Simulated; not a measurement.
`CCB(C)O` and `CB(O)C=[Se]` differ in one atom or group.

PBE0-D4/def2-TZVP geometries, multiplicity 1. Each molecule was computed in one conformer, which needn't be the lowest.

Scalar relativity is left out up to krypton.

| property | `CCB(C)O` |
| --- | --- |
| LUMO energy (ωB97M-V/def2-TZVPP) / eV | 1.99 |
| HOMO–LUMO gap (ωB97M-V/def2-TZVPP) / eV | 12.44 |
| HOMO energy (ωB97M-V/def2-TZVPP) / eV | -10.44 |
| HOMO–LUMO gap (PBE/def2-TZVPP) / eV | 6.40 |
| size of the dipole moment (B3LYP/def2-TZVPP) / D | 1.50 |
| HOMO–LUMO gap (PBE0/def2-TZVPP) / eV | 8.83 |

Problem. Give the same properties after the change, and the shifts. (An estimate is asked.)

Solution. The program gave:
```tsv
property	`CB(O)C=[Se]`	shift
LUMO energy (ωB97M-V/def2-TZVPP) / eV	-1.28	-3.27
HOMO–LUMO gap (ωB97M-V/def2-TZVPP) / eV	7.57	-4.87
HOMO energy (ωB97M-V/def2-TZVPP) / eV	-8.85	1.59
HOMO–LUMO gap (PBE/def2-TZVPP) / eV	1.33	-5.07
size of the dipole moment (B3LYP/def2-TZVPP) / D	1.12	-0.38
HOMO–LUMO gap (PBE0/def2-TZVPP) / eV	3.31	-5.52
```

With PBE0 the HOMO rises by 1.44 eV and the LUMO falls by 4.08 eV, so the gap narrows by about 5.52 eV. PBE moves the HOMO by 1.18 eV and ωB97M-V by 1.59 eV. Dipoles are sizes alone; their direction can turn.

B3LYP here is the variant with VWN-RPA as its local correlation; programs differ in this.

Spin–orbit coupling is left out; it splits and shifts lone-pair levels of the heavy atoms by tenths of an eV.

Positive LUMOs are unbound, so they and the gaps depend on the basis.

Wall-clock times of runs on species here (10 to 14 atoms): PBE0-D4/def2-TZVPP single point (2 runs), 2.5 to 3 s each; B97M-V/def2-TZVPP single point, 9.5 s; wB97M-V/def2-TZVPP single point (2 runs), 10 to 12 s each; PBE0-D4/def2-TZVP relaxation (2 runs), 23 to 35 s each; PBE0-D4/def2-TZVP vibrational analysis, 3.1 min. They ran on 4 threads of Arm Neoverse V2. The hosts were shared with other jobs. The program was a development build.
